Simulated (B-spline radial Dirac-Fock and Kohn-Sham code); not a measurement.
Form factor and incoherent scattering function of Pb⁷²⁺

System: lead as Pb⁷²⁺ in the configuration [He] 2s2 2p6.

The run's input, task.json:

```json
{"items": [{
  "Z": 82,
  "q": 72,
  "cfg": [[1, 0, 2], [2, 0, 2], [2, 1, 6]],
  "A": 208,
  "rrms": 5.5012,
  "do": ["scatter"],
  "s": [0.0, 0.07, 0.08, 0.1, 0.13, 0.16, 0.2, 0.25, 0.31, 0.38, 0.48, 0.6, 0.74, 0.92, 1.15, 1.44, 1.79, 2.23, 2.78, 3.46, 4.32, 5.38, 6.7],
  "pz": [0, 0.1, 0.14, 0.19, 0.26, 0.36, 0.5, 0.69, 0.96, 1.3, 1.8, 2.5, 3.5, 4.8, 6.6, 9.1, 13.0, 17.0, 24.0, 33.0, 46.0],
  "hv_scatter": [2000, 5000, 8047.8, 10000, 20000, 30000, 100000, 1000000]
}]}
```

Run with: `python xray_run.py task.json out`

The computed values come from a radial atomic solver: relativistic Hartree-Fock (Dirac-Fock) wave functions, averaged over the configuration. f₀ is the Fourier transform of the spherical electron density, S the Waller-Hartree incoherent function, and s = sin θ/λ. The electron scattering factor follows from the Mott-Bethe formula f_e = 0.023934 Å⁻¹·(Z − f₀)/s².

```csv
s (Å⁻¹),f₀,S,f_e (Å)
0,10.000,0.000,–
0.07,9.999,0.002,351.690
0.08,9.998,0.002,269.264
0.1,9.997,0.003,172.331
0.13,9.995,0.005,101.974
0.16,9.993,0.008,67.321
0.2,9.989,0.013,43.088
0.25,9.983,0.020,27.579
0.31,9.974,0.031,17.938
0.38,9.960,0.046,11.940
0.48,9.937,0.074,7.486
0.6,9.902,0.115,4.793
0.74,9.851,0.175,3.153
0.92,9.771,0.268,2.042
1.15,9.645,0.413,1.309
1.44,9.452,0.636,0.837
1.79,9.171,0.955,0.544
2.23,8.753,1.421,0.353
2.78,8.156,2.073,0.229
3.46,7.344,2.927,0.149
4.32,6.286,3.991,0.097
5.38,5.061,5.162,0.064
6.7,3.801,6.311,0.042
```

f₀ starts at the number of electrons, 10, and has fallen to half at s ≈ 5.44 Å⁻¹. The sum of ⟨r²⟩ over the electrons is 0.03730 bohr². For an ion f_e diverges as s goes to zero, because of the net charge.
